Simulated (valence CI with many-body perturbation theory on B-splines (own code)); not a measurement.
**No XXII: calculated level list**

Computed by valence CI with perturbative core correlation (CI+MBPT): three valence electrons over a frozen Dirac-Fock core [Xe] 4f14 5d10, radial functions for each j: 8 s, 8 p, 9 d, 9 f, 6 g, 3 h, 2 i, with the one-electron correlation potential Σ1, the two-electron term Σ2, the three-electron term Σ3, Breit, model QED; selected CI, second order for the rest, scaled by the run's own slope (own B-spline code, finite nucleus).

No measured spectrum was set against this ion. As an estimate, terms of the open shell hold to a few per cent of their energy, and close levels can change places; configurations with another count of f electrons can be misplaced by thousands of cm⁻¹. Core correlation moves these levels by up to 12000 cm⁻¹, and in measured spectra 5 to 20 % of such shifts remained as error; rates that hang on mixing are uncertain with them.

Levels 1 to 45 of 66, with energies above the lowest level, (5f5/2 6s^2) J=5/2. "Leading %" is the weight of the configuration and term that name the level; weights of strongly mixed levels are sums over their largest components and can fall short. In the jj column 3d3/2^4 stands for four electrons in 3d with j = 3/2. Lifetimes count E1, E2, E3, M1 and M2 decay at the calculated energies, and are blank where another channel may lead or the interval is too uncertain; long ones can be off by a factor of two.

```csv
No.,Configuration,Term,J,E (eV),Leading %,Leading jj,Lifetime,g
1,5f6s²,²F°,5/2,0.000,99,5f5/2 6s^2 (99 %),,0.855
2,5f6s²,²F°,7/2,3.977,99,5f7/2 6s^2 (99 %),2.61 ms,1.141
3,5f²6s,⁴H,7/2,13.387,87,5f5/2^2 6s (97 %),23.0 μs,0.695
4,5f²6s,⁴H,9/2,14.283,59,5f5/2^2 6s (91 %),9.55 μs,0.984
5,5f²6s,⁴F,3/2,14.842,81,5f5/2^2 6s (90 %),1.06 μs,0.479
6,5f²6s,⁴F,5/2,15.539,60,5f5/2^2 6s (86 %),1.38 μs,1.048
7,5f²6s,⁴H,11/2,17.334,91,5f5/2 5f7/2 6s (96 %),2.17 ms,1.127
8,5f²6s,⁴H,9/2,17.787,35,5f5/2 5f7/2 6s (93 %),1.49 μs,1.090
9,5f²6s,⁴F,7/2,17.899,86,5f5/2 5f7/2 6s (98 %),3.71 μs,1.184
10,5f²6s,²H,9/2,18.811,59,5f5/2 5f7/2 6s (95 %),2.70 μs,1.043
11,5f²6s,²F,5/2,19.040,42,5f5/2 5f7/2 6s (86 %),778 ns,1.024
12,5f²6s,⁴P,1/2,19.159,78,5f5/2^2 6s (82 %),304 ms,2.434
13,5f²6s,²G,7/2,19.228,52,5f5/2 5f7/2 6s (93 %),904 ns,0.975
14,5f²6s,⁴H,13/2,19.557,78,5f5/2 5f7/2 6s (58 %),7.43 ms,1.196
15,6s²6p,²P°,1/2,19.698,99,6s^2 6p1/2 (99 %),108 μs,0.664
16,5f²6s,⁴P,3/2,20.680,63,5f5/2 5f7/2 6s (93 %),780 ns,1.376
17,5f²6s,⁴P,5/2,20.709,48,5f5/2 5f7/2 6s (99 %),2.66 μs,1.268
18,5f²6s,²I,11/2,20.982,53,5f5/2 5f7/2 6s (89 %),12.4 ms,1.001
19,5f²6s,⁴P,3/2,21.726,33,5f5/2 5f7/2 6s (84 %),419 ns,1.228
20,5f²6s,²G,9/2,22.274,49,5f7/2^2 6s (97 %),621 ns,1.200
21,5f²6s,²I,13/2,22.910,78,5f7/2^2 6s (58 %),1.74 ms,1.108
22,5f²6s,²P,1/2,22.986,84,5f5/2 5f7/2 6s (90 %),208 μs,0.955
23,5f²6s,²F,7/2,23.514,66,5f7/2^2 6s (95 %),1.26 μs,1.076
24,5f²6s,²H,11/2,23.651,47,5f7/2^2 6s (85 %),1.18 ms,1.014
25,5f²6s,²D,5/2,24.693,50,5f7/2^2 6s (98 %),351 ns,1.338
26,5f²6s,²P,3/2,25.921,67,5f7/2^2 6s (85 %),131 ns,1.176
27,5f³,⁴I°,9/2,29.644,70,5f5/2^3 (93 %),1.11 μs,0.790
28,5f²6s,²S,1/2,29.967,81,5f7/2^2 6s (91 %),9.17 μs,1.944
29,5f6s6p,⁴G,5/2,31.928,65,5f5/2 6s 6p1/2 (99 %),2.48 ns,0.719
30,5f³,⁴F°,3/2,32.070,42,5f5/2^3 (92 %),113 ns,0.761
31,5f³,⁴I°,11/2,32.838,91,5f5/2^2 5f7/2 (97 %),2.22 μs,0.975
32,5f³,⁴G°,5/2,33.640,50,5f5/2^3 (85 %),433 ns,0.779
33,5f6s6p,⁴G,7/2,34.204,45,5f5/2 6s 6p1/2 (94 %),256 ps,1.014
34,5f³,²G°,9/2,34.361,35,5f5/2^2 5f7/2 (92 %),382 ns,1.008
35,5f³,⁴I°,13/2,34.801,64,5f5/2^2 5f7/2 (73 %),1.39 μs,1.050
36,5f6s6p,⁴F,3/2,34.918,53,5f5/2 6s 6p1/2 (98 %),256 ps,0.632
37,5f³,⁴S°,3/2,35.080,44,5f5/2^2 5f7/2 (96 %),175 ns,1.374
38,5f³,⁴F°,5/2,35.121,63,5f5/2^2 5f7/2 (95 %),248 ns,0.955
39,5f6s6p,²D,5/2,35.129,26,5f5/2 6s 6p1/2 (95 %),223 ps,1.065
40,5f³,²G°,7/2,35.337,50,5f5/2^2 5f7/2 (97 %),291 ns,1.013
41,5f³,²K°,15/2,36.160,42,5f5/2^2 5f7/2 (74 %),6.50 μs,1.085
42,5f³,⁴G°,7/2,36.259,64,5f5/2^2 5f7/2 (91 %),842 ns,1.064
43,5f6s6p,⁴D,7/2,36.476,40,5f7/2 6s 6p1/2 (97 %),1.75 ns,1.241
44,5f³,²H°,11/2,37.194,43,5f5/2^2 5f7/2 (82 %),89.3 ns,1.073
45,5f³,⁴D°,1/2,37.229,54,5f5/2^2 5f7/2 (97 %),518 ns,0.300
```

The ionisation energy to 6s² ¹S0 of the next ion comes out as 461.85 eV (NIST: 475 ± 24 eV (theoretical)). All 66 levels together are meant to be complete up to 42.282 eV.

Run time: the calculation behind this took 2.8 min on one thread of Intel Xeon at 2.3 GHz. The host was shared, so the time is rough.
